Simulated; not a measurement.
Reactions of AlClH₇NSi₂, SMILES `[NH2][AlH][SiH2][SiH2]Cl`.

Computed with an electronic-structure code on PBE0-D4/def2-TZVP structures; ΔE is electronic, products minus reactants. CBS: MP2 limit from def2 TZ/QZ plus the TZ coupled-cluster correction, frozen cores. This one scheme is used for every species. DFT in def2-TZVPP. def2 core potentials past Kr. For Ge, Te outer-core shells are correlated without core-valence functions, which leaves a few kJ/mol of doubt a bond. Scalar relativity is left out up to krypton. Each species was taken in one conformer, which may not be the lowest. Close contacts that the SMILES don't draw, and that count in the energies: Cl···B 2.28 Å in `B[SiH2][SiH2]Cl`; Cl···Al 2.70 Å in `[NH2][AlH][CH2]Cl`.

```
                                                                                         reaction  MP2/CBS(def2) (eV)  r2SCAN-D4 (eV)  PBE0-D4 (eV)  ωB97X-V (eV)  CCSD(T)/CBS(def2) (eV)
                      `[NH2][AlH][SiH2][SiH2]Cl` + `BN=C` → `C=[N][AlH][NH2]` + `B[SiH2][SiH2]Cl`                0.92            1.09          1.11          1.01                    1.00
                      `[NH2][AlH][SiH2][SiH2]Cl` + `CCl` → `[SiH3][SiH2]Cl` + `[NH2][AlH][CH2]Cl`                0.21            0.27          0.36          0.26                    0.26
    `[NH2][AlH][SiH2][SiH2]Cl` + `O=C(O)O[SiH3]` → `[NH2][AlH][C](=O)O[SiH3]` + `O[SiH2][SiH2]Cl`               -0.69           -0.43         -0.29         -0.47                   -0.60
              `[NH2][AlH][SiH2][SiH2]Cl` + `CB[SiH2]O` → `CB[SiH2][SiH2]Cl` + `[NH2][AlH][SiH2]O`                0.17            0.15          0.15          0.16                    0.16
        `[NH2][AlH][SiH2][SiH2]Cl` + `[BH2][GeH2][F]` → `B[SiH2][SiH2]Cl` + `[NH2][AlH][GeH2][F]`                0.04            0.00         -0.02          0.08                    0.09
        `[NH2][AlH][SiH2][SiH2]Cl` + `O[SiH2][TeH]` → `[NH2][AlH][SiH2][TeH]` + `O[SiH2][SiH2]Cl`                0.19            0.20          0.20          0.20                    0.19
                `[NH2][AlH][SiH2][SiH2]Cl` + `C=CCCl` → `[NH2][AlH][CH2]Cl` + `C=C[SiH2][SiH2]Cl`               -0.07            0.00          0.10          0.01                   -0.01
`[NH2][AlH][SiH2][SiH2]Cl` + `B[SiH]([SiH3])Cl` → `[NH2][AlH][SiH]([SiH3])Cl` + `B[SiH2][SiH2]Cl`                0.16            0.17          0.12          0.21                    0.20
                          `[NH2][AlH][SiH2][SiH2]Cl` + `OCS` → `[NH2][AlH][SiH2]S` + `OC[SiH2]Cl`               -0.84           -0.76         -0.70         -0.75                   -0.77
                          `[NH2][AlH][SiH2][SiH2]Cl` + `CCN` → `[NH2][AlH][SiH3]` + `CCN[SiH2]Cl`               -0.63           -0.52         -0.44         -0.56                   -0.56
```

Largest T1 diagnostic: 0.016, for `BN=C`.

Wall-clock times of runs on species here (5 to 13 atoms): PBE0-D4/def2-TZVPP single point (27 runs), 1.2 to 6 s each; r2SCAN-D4/def2-TZVPP single point (27 runs), 1.9 to 9 s each; wB97X-V/def2-TZVPP single point (27 runs), 3 to 14 s each; PBE0-D4/def2-TZVP relaxation (27 runs), 6.5 s to 2.3 min each; CCSD(T)/def2-TZVPP single point (27 runs), 3 s to 7.1 min each; PBE0-D4/def2-TZVP vibrational analysis (22 runs), 16 s to 3.5 min each. They ran on 2 to 4 threads of various AMD EPYC, Arm Neoverse and Intel Xeon processors (where recorded). Some hosts were shared with other jobs. The program was a development build.
